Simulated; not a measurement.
Program: an electronic-structure code. Geometries: PBE0-D4/def2-TZVP. ΔE: electronic, gas phase. CCSD(T)/CBS is the MP2 limit (def2-TZVPP, def2-QZVPP) plus CCSD(T) − MP2 in def2-TZVPP, frozen cores. DFT in def2-TZVPP. B3LYP here is the variant with VWN-RPA as its local correlation; programs differ in this. One conformer a species, not always the lowest.

`OC(O)(Cl)[SiH2]Cl` + `CN[SiH2]F` → `CN([SiH2]F)[SiH2]Cl` + `OC(O)Cl`  (ligand exchange at the Si–C bond)

```
   level  ΔE (kJ/mol)
B3LYP-D4        -78.9
   B3LYP        -77.3
```

(1) What does CCSD(T)/CBS give? (An estimate is asked.)

Largest T1 diagnostic among the species: 0.011.

Results:

(1) The calculation gave: -83.2 kJ/mol. The listed levels differ from it by 4.3, 5.9 kJ/mol.

In def2-TZVPP, CCSD(T) changes the Hartree–Fock value by +9.4 kJ/mol (the triples alone add +2.0 kJ/mol) and MP2 changes it by +7.2 kJ/mol. From PBE to PBE0 (25 % exact exchange), in def2-TZVPP and without D4, ΔE moves by −7.8 kJ/mol.

CCSD(T)/CBS has its own doubt, a few kJ/mol and more with outer-core shells, so smaller differences from it don't rank the levels.

Wall times of runs on species here: PBE0-D4/def2-TZVP vibrational analysis (3 runs), 63 s to 4.2 min each. They ran on 2 to 4 threads of AMD EPYC 7R13 or Arm Neoverse V2. Shared hosts; development build.
